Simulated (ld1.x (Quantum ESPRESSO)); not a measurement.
## osmium: excitation energies, all-electron against TM semilocal

```json
{
 "Element": "osmium",
 "Generator": "ld1.x (Quantum ESPRESSO) 7.5",
 "Type": "norm-conserving Troullier–Martins (semilocal form)",
 "Functional": "PBE",
 "Relativity": "scalar-relativistic",
 "Frozen core": "[Kr] 4d10 4f14",
 "Valence charge": "16",
 "Reference configuration": "5s2 5p6 5d6 6s1.5 6p0 (charge +0.5)",
 "Partial waves": "5s (bound): rc 1.25 bohr; 5d (bound): rc 2.40 bohr; 5p (bound): rc 1.55 bohr",
 "Local potential": "the p channel",
 "Core correction": "a·sin(br)/r model core, default radius (core density twice the valence density)"
}
```

Occupied shells without a wave of their own: 6s. They enter only through the test configuration that unscreens the potential, and ld1.x also counts them in the model core charge.

Energies are relative to the spin-unpolarised reference configuration 5s2 5p6 5d6 6s1.5 6p0; without spin polarisation the order of configurations can differ from experiment. The frozen-core shift is the all-electron ΔE with the core orbitals held at their reference shape minus the fully relaxed ΔE.

ld1.x takes every shell without a wave as core, so the model core holds the 6s electrons as well and exchange and correlation see them twice. This cancels in the reference configuration, but the file is broken for other ones, and its errors say nothing about a proper core correction.

```json
{"valence configuration": "5s2 5p6 5d6 6s2 6p0", "charge": "0", "ΔE all-electron (eV)": "-3.914", "error AE − PS (meV)": "+143", "frozen-core shift (meV)": "-1.5"}
{"valence configuration": "5s2 5p6 5d6 6s1 6p0", "charge": "+1", "ΔE all-electron (eV)": "5.663", "error AE − PS (meV)": "-220", "frozen-core shift (meV)": "+2.0"}
{"valence configuration": "5s2 5p6 5d6 6s0 6p0", "charge": "+2", "ΔE all-electron (eV)": "22.578", "error AE − PS (meV)": "-922", "frozen-core shift (meV)": "+7.3"}
{"valence configuration": "5s2 5p6 5d6 6s1 6p1", "charge": "0", "ΔE all-electron (eV)": "1.144", "error AE − PS (meV)": "-120", "frozen-core shift (meV)": "-0.2"}
{"valence configuration": "5s2 5p6 5d5 6s2 6p1", "charge": "0", "ΔE all-electron (eV)": "2.191", "error AE − PS (meV)": "+264", "frozen-core shift (meV)": "-3.4"}
{"valence configuration": "5s1 5p6 5d6 6s2 6p0", "charge": "+1", "ΔE all-electron (eV)": "94.313", "error AE − PS (meV)": "+70", "frozen-core shift (meV)": "+170"}
{"valence configuration": "5s2 5p6 5d6 6s0 6p2", "charge": "0", "ΔE all-electron (eV)": "6.541", "error AE − PS (meV)": "-432", "frozen-core shift (meV)": "+1.0"}
```

Levels in the configuration 5s1 5p6 5d6 6s2 6p0:

```tsv
level	all-electron (eV)	pseudo (eV)
5s	-105.431	-105.569
5p	-64.020	-64.103
5d	-17.423	-17.333
6s	-14.434	-14.944
```

A variational frozen-core shift is positive and of second order in the change. This column holds negative values, so the frozen-core run of ld1.x carries numerical noise or an error of first order here, and the column gives no more than the rough size of the effect.

The potential misses its own reference levels by up to 0.4 eV.

The calculation behind this took 3.7 s of wall time on one thread (processor not recorded).
